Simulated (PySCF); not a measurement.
C3H8As (SMILES [CH2][As](C)C), doublet, at a GFN2-xTB geometry.

Input for PySCF:
```python
from pyscf import gto, scf, dft
import numpy

mol = gto.M(
    atom='''
C    -0.230068    1.673059   -0.472765
As   -0.031697    0.036967    0.424302
C     1.645491   -0.592784   -0.417587
C    -1.328406   -1.053178   -0.599639
H     0.572115    2.397001   -0.430752
H    -1.212096    2.120785   -0.539976
H     1.863803   -1.611298   -0.102174
H     2.473097    0.047124   -0.117457
H     1.549924   -0.564703   -1.501269
H    -2.339919   -0.697987   -0.412095
H    -1.117352   -0.977628   -1.664551
H    -1.265668   -2.095776   -0.293750
''',
    basis='aug-cc-pvdz',
    charge=0,
    spin=1,
    verbose=4,
)
print('smallest overlap eigenvalue', numpy.linalg.eigvalsh(mol.intor('int1e_ovlp'))[0])

mf = dft.UKS(mol)
mf.xc = 'pbe0'
mf = mf.density_fit(auxbasis='def2-universal-jkfit')
mf.kernel()
mf.analyze()
```

Task: What dipole moment does DF-PBE0/aug-cc-pVDZ in PySCF give?

Result: 0.79 D

Task: What <S^2> does DF-PBE0/aug-cc-pVDZ give?

Result: 0.757

Task: Give the HOMO energy at the level DF-PBE0/aug-cc-pVDZ.

Result: -5.58 eV

Task: Predict the number of basis functions from DF-PBE0/aug-cc-pVDZ.

Result: 177

Task: Predict the total energy from DF-PBE0/aug-cc-pVDZ.

Result: -2354.5055 Eh

These values belong to the state on which the SCF converged, which isn't shown to be the lowest.

Task: Roughly what does it cost on one core?

Result: about 40 core-seconds (a rough figure).
